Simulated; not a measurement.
M(CO)(SH) with several metals: binding per atom (eV) at several levels, gas phase, relaxed structures. Core potentials for Ag, Au in the def2 sets, no spin–orbit coupling. Binding counts from free atoms in the multiplicity of their measured ground term, without zero-point energy. Names give formal oxidation states. The structures are stationary points that may keep the symmetry of their start. Correlated methods freeze inner cores and use unrestricted references for open shells.

```
            species    state            geometry  PBE-D4/def2-SVP  PBE0-D4/def2-SVP  PBE0-D4/def2-TZVP  r2SCAN0-D4/def2-TZVP  MP2/def2-TZVP
Cu(CO)(SH) (CHCuOS)  singlet  r2SCAN-D4/def2-SVP             4.19              3.91               3.84                  3.74           3.95
Au(CO)(SH) (CHAuOS)  singlet    PBE-D4/def2-TZVP             4.06              3.84               3.86                  3.75           3.98
Ag(CO)(SH) (CHAgOS)  singlet  B3LYP-D4/def2-TZVP             3.89              3.68               3.67                  3.56           3.75
```

Question: Estimate the column for LC-ωPBE/def2-TZVP.

Answer: Cu(CO)(SH) (CHCuOS) 3.85; Au(CO)(SH) (CHAuOS) 3.82; Ag(CO)(SH) (CHAgOS) 3.66.

Run times: 27 timed runs behind this (inputs of 5 atoms) took 0.55 to 14 s of wall time each (median 2 s), on 4 threads of Arm Neoverse V2. Of these: PBE-D4/def2-SVP single point (3 runs), 0.55 to 0.7 s each; B3LYP-D4/def2-TZVP relaxation, 12 s. Each time covers all that its run computed. The hosts were shared, and the program was a development build.
